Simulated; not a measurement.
The mendelevium ion Md72+, configuration [Ar] 3d10 4s1. All-electron calculation, scalar-relativistic Kohn-Sham, SCAN, spin-polarised, spherical densities, finite nucleus; open shells are filled with parallel spins first (spin-orbit coupling, left out, can overturn this in heavy ions); meta-GGA in the generalised Kohn-Sham scheme; Fermi nuclear charge, rms radius 5.89 fm (estimated from 0.836 A^(1/3) + 0.57 fm). Program: a radial shooting solver on a logarithmic mesh with Libxc functionals.

Normalised radial functions P(r) = r R(r), r in bohr:

r          3p down  3d down
0.0007966   0.0220   0.0001
0.001133    0.0381   0.0002
0.001611    0.0658   0.0006
0.00229     0.1130   0.0015
0.003256    0.1926   0.0037
0.00463     0.3233   0.0093
0.006584    0.5294   0.0229
0.009362    0.8335   0.0556
0.01342     1.2425   0.1338
0.01908     1.6571   0.3015
0.02713     1.8606   0.6355
0.03858     1.4736   1.2147
0.05485     0.1862   2.0258
0.07799    -1.7010   2.7932
0.1109     -2.9846   2.9595
0.1577     -2.5826   2.1760
0.2242     -1.1519   0.9586
0.3188     -0.2237   0.2041
0.457      -0.0129   0.0143
0.6498     -0.0002   0.0002

3p down: eigenvalue -10483.3 eV, 1 radial node at r = 0.0569 bohr, <r> = 0.131 bohr, 90 % of the charge inside 0.195 bohr. 3d down: eigenvalue -9363.5 eV, 0 radial nodes, <r> = 0.119 bohr, 90 % of the charge inside 0.183 bohr.

Empty levels of this run are not shown, since the potential may be unsettled where no density lies.

Run time: the calculation behind this took 0.27 s (wall time) on one thread (processor not recorded).
